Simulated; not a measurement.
Reaction (formal hydrolysis of a B–C bond): `F/C=C(\Cl)BS` + H₂O → `OBS` + `F/C=C/Cl`

Isolated molecules relaxed with PBE0-D4/def2-TZVP; ΔE leaves out vibrations. CBS: MP2 limit from def2 TZ/QZ plus the TZ coupled-cluster correction, frozen cores. This one scheme is used for every species. Double bonds are as drawn, so ΔE can hold a change between cis and trans. Functionals use def2-TZVPP. B3LYP here is the variant with VWN-RPA as its local correlation; programs differ in this. Each species was taken in one conformer, which may not be the lowest.

```
         level  ΔE (eV)
       PBE0-D4    -0.73
      B3LYP-D4    -0.78
       ωB97X-V    -0.82
           PBE    -0.77
         B3LYP    -0.89
MP2/def2-TZVPP    -0.71
  HF/CBS(def2)    -1.00
 MP2/CBS(def2)    -0.66
```

Question: What does CCSD(T)/CBS give? (Best estimate.)

Answer: The calculation gave: -0.73 eV. The listed levels differ from it by 0.00, -0.05, -0.09, -0.04, -0.16, 0.02, -0.27, 0.07 eV.

Largest T1 diagnostic among the species: 0.014.

The D4 term adds +0.11 eV with B3LYP and +0.06 eV with PBE0; it sums over pairs of atoms, weighted by their polarisabilities, and B3LYP, whose exchange is more repulsive, gets the larger term. In def2-TZVPP, CCSD(T) changes the Hartree–Fock value by +0.23 eV (the triples alone add +0.05 eV) and MP2 changes it by +0.30 eV.

CCSD(T)/CBS has its own doubt, a few kJ/mol and more with outer-core shells, so smaller differences from it don't rank the levels.

Wall-clock times of runs on species here (3 to 9 atoms): PBE0-D4/def2-TZVPP single point (4 runs), 0.2 to 3.6 s each on 2 to 4 threads; wB97X-V/def2-TZVPP single point (4 runs), 0.5 to 8.5 s each on 2 to 4 threads; PBE0-D4/def2-TZVP relaxation (4 runs), 0.8 to 38 s each on 2 to 4 threads; PBE0-D4/def2-TZVP vibrational analysis (3 runs), 0.8 to 45 s each on 2 threads. The processor was Arm Neoverse V1 (where recorded). Some hosts were shared with other jobs. The program was a development build.
